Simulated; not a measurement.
Q: Neutral roentgenium, [Rn] 5f14 6d10 7s1. Calculated with a radial shooting solver on a logarithmic mesh with Libxc functionals: non-relativistic Kohn-Sham, exchange-only B88, spin-polarised, spherical densities, point nucleus. Every spin shell is full or empty, so the densities are truly spherical. Functionals are evaluated on that one density, not self-consistently. Rank these exchange functionals by their error against the exact value of the orbitals, and give that value: LDA, B88, RPBE, PW91, OPTX, WC, SOGGA, B86b, G96, APBE, TPSS, r2SCAN, MS2, TASK.

A: Exact: -586.847 hartree. From best to worst, with 100 (|E| - |E exact|)/|E exact| (equal figures are ties): PW91 +0.01, B88 +0.02, B86b -0.05, APBE +0.16, RPBE -0.26, r2SCAN -0.27, G96 +0.45, TPSS -0.52, WC -0.56, MS2 -0.70, SOGGA -1.60, TASK -1.62, OPTX +2.24, LDA -3.29.

Cost: the calculation behind this took 0.34 s on one thread (processor not recorded).
